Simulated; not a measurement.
Rn2+, configuration [Hg] 6p4. Method: scalar-relativistic Kohn-Sham, LDA (Slater exchange, VWN5 correlation), spin-polarised, spherical densities, point nucleus; open shells are filled with parallel spins first (spin-orbit coupling, left out, can overturn this in heavy ions); hard spherical wall at 20 bohr; computed with a radial shooting solver on a logarithmic mesh with Libxc functionals.

Unscreened Slater integrals over Kohn-Sham orbitals (cm^-1). They are taken over the spin-up orbitals. Empty in this configuration: 7s.

\begin{tabular}{lr}
integral & value \\ \hline
F0(6p,6p) & 88358 \\
F2(6p,6p) & 48439 \\
F0(6p,6s) & 96724 \\
G1(6p,6s) & 60427 \\
F0(6p,5d) & 107980 \\
F2(6p,5d) & 35310 \\
G1(6p,5d) & 12045 \\
G3(6p,5d) & 10859 \\
F0(6p,7s) & 57709 \\
G1(6p,7s) & 7185.9 \\
F0(6s,6s) & 109370 \\
F0(6s,5d) & 128960 \\
G2(6s,5d) & 24775 \\
F0(6s,7s) & 59610 \\
G0(6s,7s) & 3255.6 \\
F0(5d,5d) & 183850 \\
F2(5d,5d) & 96975 \\
F4(5d,5d) & 65412 \\
F0(5d,7s) & 62823 \\
G2(5d,7s) & 3144.1 \\
F0(7s,7s) & 48222 \\
\end{tabular}

Derived for the open shells (J is the average intra-shell exchange parameter used in DFT+U). 6p: J = F2/5 = 9688 cm^-1.

Timing: the calculation behind this took 0.64 s of wall time on one thread (processor not recorded).
